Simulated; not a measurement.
Reactions of `OB(O)O[SiH3]`.

Isolated molecules relaxed with PBE0-D4/def2-TZVP; ΔE leaves out vibrations. CCSD(T)/CBS is the MP2 limit (def2-TZVPP, def2-QZVPP) plus CCSD(T) − MP2 in def2-TZVPP, frozen cores. This one scheme is used for every species, atoms too. DFT in def2-TZVPP. No spin–orbit coupling; open shells (•) take unrestricted orbitals. Spin–orbit coupling would lower the free atoms: a little for B, O, Si. For Br, Ge outer-core shells are correlated without core-valence functions, so the limit isn't a true one: a few kJ/mol of doubt a bond, and 10 to 20 or more in all where bonds break to atoms. Scalar relativity is left out up to krypton. One conformer a species, not always the lowest.

| reaction | r2SCAN-D4 (kJ/mol) | ωB97M-V (kJ/mol) | B2PLYP (kJ/mol) |
| --- | --- | --- | --- |
| `OB(O)O[SiH3]` + `C=CCO[SiH3]` → `C=CCOB(O)O` + `[SiH3]O[SiH3]` | -13 | -14 | -15 |
| `OB(O)O[SiH3]` + `O[SiH3]` → `OB(O[SiH3])O[SiH3]` + H₂O | 10 | 9 | 13 |
| `OB(O)O[SiH3]` + HBr → `OB(Br)O[SiH3]` + H₂O | 48 | 50 | 53 |
| `OB(O)O[SiH3]` + `FBN[SiH3]` → `FBN([SiH3])[SiH3]` + `OB(O)O` | 44 | 43 | 48 |
| `OB(O)O[SiH3]` → `OB(O)O` + `[SiH2]` | 342 | 319 | 323 |
| `OB(O)O[SiH3]` + `F[SiH3]` → `OB(O)[SiH2]F` + `O[SiH3]` | 156 | 159 | 160 |
| `OB(O)O[SiH3]` → B• + 5 H• + 3 O• + Si• | 4046 | 4050 | 3998 |
| `OB(O)O[SiH3]` + `[BH2][AlH][CH3]` → `[BH2][AlH][CH2][SiH3]` + `OB(O)O` | 75 | 77 | 82 |
| `OB(O)O[SiH3]` + SiH₄ → `OB([SiH3])O[SiH3]` + H₂O | 150 | 152 | 155 |
| `OB(O)O[SiH3]` + `[F][Ge]([F])([F])[Br]` → `OB(Br)O[SiH3]` + `[OH][Ge]([F])([F])[F]` | 81 | 81 | 81 |

Problem. Give the CCSD(T)/CBS values in the same order. (Estimate.)

Solution. The program gave: -15, 5, 43, 42, 325, 158, 4045, 77, 145, 76 kJ/mol.

Largest T1 diagnostic: 0.014, for `[SiH2]`.

Wall-clock times of runs on species here (2 to 14 atoms): PBE0-D4/def2-TZVPP single point (21 runs), 0.2 to 4.9 s each on 2 to 4 threads, plus one NVIDIA H100 GPU for 2 of the runs; PBE0-D4/def2-TZVP vibrational analysis (17 runs), 0.8 s to 3.5 min each on 2 to 4 threads, plus one NVIDIA H100 GPU for one of the runs. They ran on various AMD EPYC, Arm Neoverse and Intel Xeon processors (where recorded). Some hosts and some GPUs were shared with other jobs. The program was a development build.
